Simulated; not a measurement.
Input:

```yaml
crystal:
  periodic: [false, false, false]
  atoms:
    - { symbol: W, position_ang: [0.372403, 0.446075, -0.22341] }
    - { symbol: Cl, position_ang: [-0.719261, 0.45323, 3.223208] }
    - { symbol: O, position_ang: [2.124076, -0.268384, -0.70708] }
    - { symbol: H, position_ang: [2.232436, -1.013133, -1.27441] }
    - { symbol: O, position_ang: [-0.248742, 2.227377, -0.357504] }
    - { symbol: H, position_ang: [-1.136369, 2.466612, -0.124305] }
    - { symbol: O, position_ang: [-1.470012, 0.165364, 0.167787] }
    - { symbol: H, position_ang: [-1.80798, -0.599948, 0.602672] }
    - { symbol: H, position_ang: [0.303927, -0.949657, 0.713512] }
    - { symbol: O, position_ang: [0.018433, -0.07039, -1.997025] }
    - { symbol: H, position_ang: [0.639554, -0.098685, -2.707331] }
    - { symbol: O, position_ang: [1.53607, 1.159851, 1.1282] }
    - { symbol: H, position_ang: [2.410414, 0.796784, 1.171319] }
    - { symbol: H, position_ang: [0.352348, 1.192604, 2.988268] }
basis:
  gaussian: { orbitals: def2-SVP }
hamiltonian:
  xc: hf
relax:
  f_tol: 0.03
  max_steps: 50
output:
  orbitals: {}
```

Launched with:

```bash
$ dft run input.yaml --threads 4 --pin off --max-ram 5120MiB --backend cpu --events-out ev --progress --plain --runs-dir out
```

Hardware: 4 threads of Arm Neoverse V2, on a shared host.

Roughly how long does this run take, and how much memory?

83 s, with a peak of 0.47 GiB, for 41 ionic steps.
